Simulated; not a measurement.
Species: sum formula MoOCl3, net charge 0, doublet state. The spin state was set by rule; other spins were not relaxed. 
Structure (B3LYP-D3(BJ)/def2-TZVP minimum search):
SMILES: [O]=[Mo]([Cl])([Cl])[Cl]
```xyz
5

Mo     0.2094    -0.1352    -0.1817
O      1.6866    -0.6764    -0.7115
Cl     0.6596     0.8721     1.7932
Cl    -0.7067     1.5327    -1.4060
Cl    -1.2638    -1.7525     0.3966
```
Charge 0, spin multiplicity 2.

Property: atomisation energy (electronic, to ground-state atoms), in kJ/mol. Valence correlation only, unless marked. Open shells are spin-unrestricted. Spin-orbit coupling is left out. Frozen are the shells of the preceding noble gas and the d and f shells that filled before the atom's block. In def2 rows, elements after Kr have scalar-relativistic effective core potentials. STO-3G rows are all-electron and non-relativistic. The coupled-cluster limit lacks core correlation, which all-electron functionals hold. CBS marks a two-point X^-3 extrapolation of the correlation energy; Hartree-Fock from the larger set. [CCSD(T)-MP2]/basis is that difference in the basis named.

| level | program | atomisation energy (kJ/mol) |
|---|---|---|
| HF/def2-SVPD | unnamed code | 777.1 |
| BLYP-D3(BJ)/def2-TZVPD | unnamed code + dftd3 | 1858.4 |
| r2SCAN/def2-TZVPD | unnamed code | 1765.6 |
| r2SCAN-D4/def2-TZVPD | unnamed code + dftd4 | 1770.6 |
| PBE0-D3(BJ)/def2-TZVPD | unnamed code + dftd3 | 1708.6 |
| B2PLYP-D4/def2-TZVPD | unnamed code + dftd4 | 1765.1 |
| MP2/STO-3G | unnamed code | 1799.7 |

The program attaches cautions to a run behind MP2/STO-3G: large difference.

### Question
What does RI-MP2/CBS(def2-TZVPPD,def2-QZVPPD)+[CCSD(T)-MP2]/def2-TZVPPD give?

### Answer
1735.2 kJ/mol
